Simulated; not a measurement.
C$_{2}$H$_{11}$InSSi$_{2}$ (`CS[SiH]([SiH3])[CH2][InH2]`) from Hartree–Fock to CCSD(T)

```xyz
17

C    -2.1106    0.0808   -0.0814
S    -0.9432    0.1512   -1.4713
Si    0.9559    0.4970   -0.4156
Si    0.6632    2.3068    1.0447
C     1.4188   -1.1440    0.2777
In    0.1812   -2.4077   -1.0630
H    -2.3313    1.0887    0.2677
H    -1.7228   -0.5231    0.7388
H    -3.0235   -0.3821   -0.4537
H     1.8376    0.8831   -1.5511
H    -0.2548    1.9197    2.1516
H     0.0836    3.4824    0.3405
H     1.9720    2.6906    1.6399
H     2.4870   -1.3457    0.1816
H     1.1158   -1.2870    1.3159
H     0.8561   -2.8367   -2.5880
H    -1.1850   -3.1739   -0.3343
```

Total charge 0; spin multiplicity 1. Correlated methods include outer-core shells of In, which these sets cover unevenly. In: def2 effective core potential. The structure was optimised at the PBE0-D4/def2-TZVP level. It is one conformer, not always the lowest. Frozen core, restricted reference.

| basis | HF (Eh) | MP2 corr. |
| --- | --- | --- |
| def2-SVP | -1246.37266 | -0.72150 |
| def2-TZVPP | -1246.81326 | -1.08896 |
| def2-QZVPP | -1246.84727 | -1.33498 |

(1) Estimate the CCSD correlation energy and the (T) correction in each basis where they were run (hartree).

Answers

(1) 
```csv
basis,CCSD corr.,(T)
def2-SVP,-0.81302,-0.02655
def2-TZVPP,-1.16282,-0.04701
```

Wall times of runs on this molecule (17 atoms): CCSD(T)/def2-SVP single point, 2.7 s; PBE0-D4/def2-TZVPP single point, 2.8 s; PBE0-D4/def2-QZVPP single point, 2.9 s; MP2/def2-QZVPP single point, 9.5 s; CCSD(T)/def2-TZVPP single point, 22 s; PBE0-D4/def2-TZVP relaxation, 77 s. They ran on one NVIDIA H100 GPU, with 2 threads of AMD EPYC 7R13. The hosts and some GPUs were shared with other jobs. The program was a development build.
